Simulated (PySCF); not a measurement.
All values below come from PySCF 2.14.0 with PBE0-D3(BJ)/def2-TZVP.

```python
import json, numpy as np
from pyscf import gto, dft
from fastk import lowrank_exchange
atoms = """
Si     1.538374    -0.220904     0.294706
N     -0.029490     0.411649     0.640335
Si    -1.526795     0.083304    -0.152160
H      2.544200     0.872769     0.209443
H      2.013622    -1.175342     1.335178
H      1.452464    -0.929716    -1.005701
H     -0.088957     1.008137     1.454297
H     -2.237283     1.347316    -0.487659
H     -1.214789    -0.665015    -1.394547
H     -2.451337    -0.732196     0.684246
"""
def scf(charge, spin, dm0=None):
    mol = gto.M(atom=atoms, basis='def2-tzvp', ecp={}, charge=charge, spin=spin, verbose=4, max_memory=1680)
    mf = dft.KS(mol, xc='pbe0').density_fit(auxbasis="def2-universal-jkfit")
    mf.disp = 'd3bj'
    mf.grids.level = 3
    mf.conv_tol = 1e-8
    mf.max_cycle = 60
    mf.kernel(dm0)
    if not mf.converged:
        mf = mf.newton().run(mf.mo_coeff, mf.mo_occ).undo_soscf()
    return mf
mf = scf(0, 0)
lowrank_exchange(mf)  # same exchange matrices as the stock routine, built faster for response steps
e, occ = np.ravel(mf.mo_energy), np.ravel(mf.mo_occ)
ev = 27.211386245988
occupied, empty = np.sort(e[occ > 0]) * ev, np.sort(e[occ == 0]) * ev
print("highest occupied levels (eV):", np.round(occupied[-6:], 3))
print("lowest empty levels (eV):", np.round(empty[:6], 3))
res = dict(converged=bool(mf.converged), energy=mf.e_tot, dispersion=float(mf.get_dispersion()) if mf.do_disp() else 0.0, nlc=bool(mf.do_nlc()), nao=mf.mol.nao, cycles=mf.cycles,
           occupied=occupied[-8:].tolist(), empty=empty[:8].tolist(), dipole=mf.dip_moment().tolist(), s2=float(mf.spin_square()[0]),
           mulliken=mf.mulliken_pop(verbose=3)[1].tolist(), meta_lowdin=mf.mulliken_meta(verbose=3)[1].tolist())
mf.grids = dft.gen_grid.Grids(mf.mol).set(level=1).build()  # coarser grid for the response steps
res["stable_to_uks"] = bool(mf.stability(internal=False, external=True, return_status=True)[3])
json.dump(res, open("result.json", "w"))
```

Output (fastk is a local helper that only speeds up exchange builds; the second block of atomic charges is the meta-Löwdin one):

```
nuclear repulsion = 156.933070567796
number of shells = 65
number of NR pGTOs = 228
number of NR cGTOs = 147
basis = def2-tzvp
ecp = {}

******** <class 'pyscf.df.df_jk.DFRKS'> ********
method = DFRKS
initial guess = minao
damping factor = 0
level_shift factor = 0
DIIS = <class 'pyscf.scf.diis.CDIIS'>
diis_start_cycle = 1
diis_space = 8
diis_damp = 0
SCF conv_tol = 1e-08
SCF conv_tol_grad = None
SCF max_cycles = 60
direct_scf = False
XC library pyscf.dft.libxc version 7.1.2
    S. Lehtola, C. Steigemann, M. J. T. Oliveira, and M. A. L. Marques,  SoftwareX 7, 1–5 (2018)
XC functionals = pbe0
    C. Adamo and V. Barone,  J. Chem. Phys. 110, 6158 (1999)
    M. Ernzerhof and G. E. Scuseria,  J. Chem. Phys. 110, 5029 (1999)
radial grids:
    Treutler-Ahlrichs [JCP 102, 346 (1995); DOI:10.1063/1.469408] (M4) radial grids

becke partition: Becke, JCP 88, 2547 (1988); DOI:10.1063/1.454033
grids dens level: 3
symmetrized grids: False
small_rho_cutoff = 0
Initial guess from minao.
tot grids = 120920
******** <class 'pyscf.df.df.DF'> ********
auxbasis = def2-universal-jkfit
Calc dispersion correction with DFTD3.
Parameters: xc=pbe0, version=d3bj, atm=False
init E= -637.575109029804
  HOMO = -0.307315973589265  LUMO = -0.0472316465283527  gap/eV = 7.07726
cycle= 1 E= -637.674379788176  delta_E= -0.0993  |g|= 0.427  |ddm|= 2.17
  HOMO = -0.2021498491575  LUMO = 0.0110409692894322  gap/eV = 5.80122
cycle= 2 E= -637.632094350702  delta_E= 0.0423  |g|= 0.604  |ddm|= 0.576
  HOMO = -0.280991885803452  LUMO = -0.0043156422540882  gap/eV = 7.52874
cycle= 3 E= -637.709681830772  delta_E= -0.0776  |g|= 0.0525  |ddm|= 0.376
  HOMO = -0.275004562032642  LUMO = -0.00182679485173054  gap/eV = 7.43355
cycle= 4 E= -637.710313565083  delta_E= -0.000632  |g|= 0.0087  |ddm|= 0.0407
  HOMO = -0.276318359052816  LUMO = -0.00234298770491748  gap/eV = 7.45525
cycle= 5 E= -637.71032853522  delta_E= -1.5e-05  |g|= 0.0011  |ddm|= 0.00657
  HOMO = -0.276243540062538  LUMO = -0.00228372523200804  gap/eV = 7.45483
cycle= 6 E= -637.710328916667  delta_E= -3.81e-07  |g|= 0.000292  |ddm|= 0.00111
  HOMO = -0.276217179115108  LUMO = -0.00226700460911644  gap/eV = 7.45456
cycle= 7 E= -637.710328943308  delta_E= -2.66e-08  |g|= 6.34e-05  |ddm|= 0.00028
  HOMO = -0.276219699505269  LUMO = -0.00227015479957515  gap/eV = 7.45455
cycle= 8 E= -637.710328944274  delta_E= -9.66e-10  |g|= 7.23e-06  |ddm|= 5.97e-05
  HOMO = -0.276218368946886  LUMO = -0.00226950686834115  gap/eV = 7.45453
Extra cycle  E= -637.710328944286  delta_E= -1.18e-11  |g|= 5.47e-06  |ddm|= 1.11e-05
converged SCF energy = -637.710328944286
highest occupied levels (eV): [-10.862 -10.465  -9.781  -9.594  -9.374  -7.516]
lowest empty levels (eV): [-0.062  1.278  1.465  1.586  1.595  1.919]
Calc dispersion correction with DFTD3.
Parameters: xc=pbe0, version=d3bj, atm=False
Dipole moment(X, Y, Z, Debye): -0.05508,  0.56529,  0.76266
 ** Mulliken atomic charges  **
charge of    0Si =      0.24308
charge of    1N =     -0.51881
charge of    2Si =      0.24307
charge of    3H =     -0.03574
charge of    4H =     -0.03855
charge of    5H =     -0.02148
charge of    6H =      0.22419
charge of    7H =     -0.03574
charge of    8H =     -0.02147
charge of    9H =     -0.03855
 ** Mulliken atomic charges  **
charge of    0Si =      0.60997
charge of    1N =     -0.80945
charge of    2Si =      0.60996
charge of    3H =     -0.11180
charge of    4H =     -0.11899
charge of    5H =     -0.09681
charge of    6H =      0.24472
charge of    7H =     -0.11180
charge of    8H =     -0.09680
charge of    9H =     -0.11899
tot grids = 35248
rhf_real2complex: lowest eigs of H = [0.21654684 0.2691569  0.27467242]
<class 'pyscf.df.df_jk.DFRKS'> wavefunction is stable in the real -> complex stability analysis
rhf_external: lowest eigs of H = [0.19713301 0.24062692 0.2519928 ]
<class 'pyscf.df.df_jk.DFRKS'> wavefunction is stable in the RHF/RKS -> UHF/UKS stability analysis
```

Cost: around 30 core-seconds (rough).
